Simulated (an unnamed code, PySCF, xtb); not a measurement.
Reaction R1 → P1, each structure at its B3LYP-D3(BJ)/def2-TZVP stationary point, reached from a drawn start; harmonic modes at that level show minima.
R1, Ge2H8O2 (SMILES O.[GeH3][O][GeH3]) (charge 0, multiplicity 1):
```xyz
12

O     -0.097     0.304    -0.103
Ge    -1.555     0.034     0.911
H     -1.245    -1.072     1.935
H     -2.654    -0.379    -0.072
H     -1.888     1.356     1.628
Ge     1.524     0.842     0.451
H      1.362     2.206     1.148
H      2.368     0.946    -0.824
H      2.082    -0.204     1.433
O      0.143    -1.709    -2.087
H      0.036    -0.967    -1.467
H     -0.076    -1.354    -2.953
```
P1, Ge2H8O2 (SMILES [OH][GeH3].[OH][GeH3]) (charge 0, multiplicity 1):
```json
[
 {"atom": "Ge", "x (Å)": "-1.7913", "y (Å)": "-0.7074", "z (Å)": "1.0268"},
 {"atom": "H", "x (Å)": "-2.5475", "y (Å)": "-1.9601", "z (Å)": "1.5061"},
 {"atom": "H", "x (Å)": "-1.8735", "y (Å)": "-0.5234", "z (Å)": "-0.4882"},
 {"atom": "H", "x (Å)": "-2.2550", "y (Å)": "0.5369", "z (Å)": "1.8008"},
 {"atom": "O", "x (Å)": "-0.0243", "y (Å)": "-0.9708", "z (Å)": "1.3273"},
 {"atom": "H", "x (Å)": "0.1812", "y (Å)": "-1.1885", "z (Å)": "2.2418"},
 {"atom": "Ge", "x (Å)": "1.5207", "y (Å)": "0.8332", "z (Å)": "-1.6463"},
 {"atom": "H", "x (Å)": "1.6907", "y (Å)": "2.1632", "z (Å)": "-2.3933"},
 {"atom": "H", "x (Å)": "0.4540", "y (Å)": "-0.0485", "z (Å)": "-2.3324"},
 {"atom": "H", "x (Å)": "2.8565", "y (Å)": "0.0630", "z (Å)": "-1.5799"},
 {"atom": "O", "x (Å)": "0.9781", "y (Å)": "1.2921", "z (Å)": "-0.0080"},
 {"atom": "H", "x (Å)": "0.8105", "y (Å)": "0.5100", "z (Å)": "0.5453"}
]
```

| level | reaction energy (kJ/mol) | minus CCSD(T)/aug-cc-pVTZ |
|---|---|---|
| GFN1-xTB | -46.5 | -57.7 |
| GFN2-xTB | -38.3 | -49.5 |
| HF/aug-cc-pVTZ | 10.0 | -1.2 |
| PBE-D4/def2-TZVPPD | 7.1 | -4.1 |
| BLYP/def2-TZVPPD | 6.2 | -5.0 |
| r2SCAN/def2-TZVPPD | 7.6 | -3.6 |
| r2SCAN-D3(BJ)/def2-TZVPPD | 8.0 | -3.2 |
| r2SCAN-D4/def2-TZVPPD | 7.9 | -3.3 |
| B3LYP/def2-TZVPPD | 7.2 | -4.0 |
| PBE0/def2-TZVPPD | 7.3 | -3.9 |
| PBE0-D3(BJ)/def2-TZVPPD | 8.4 | -2.8 |
| BHLYP/def2-TZVPPD | 8.4 | -2.8 |
| BHLYP-D3(BJ)/def2-TZVPPD | 11.3 | 0.1 |
| CAM-B3LYP-D3(BJ)/def2-TZVPPD | 8.8 | -2.4 |
| B2PLYP/def2-TZVPPD | 9.5 | -1.7 |
| MP2/aug-cc-pVTZ | 12.4 | 1.2 |
| SCS-MP2/aug-cc-pVDZ | 10.4 | -0.8 |
| SCS-MP2/aug-cc-pVTZ | 11.7 | 0.5 |
| SCS-MP2/aug-cc-pVQZ | 11.9 | 0.7 |
| CCSD(T)/aug-cc-pVTZ | 11.2 | 0.0 |

 The comparison column counts from a level with limits of its own.

P less R. No zero-point or thermal terms; no spin–orbit coupling. One arrangement of each flexible species, with no search for the lowest. No counterpoise correction.

Correlated levels freeze the cores. In cc and def2 sets filled d and f shells under p-block atoms count as core.

Codes used: unnamed code (Gaussian orbitals); PySCF for the D3/D4 terms; xtb for the GFN methods. All values are computed, each at the level named.

The unnamed code is a program for electronic structure.
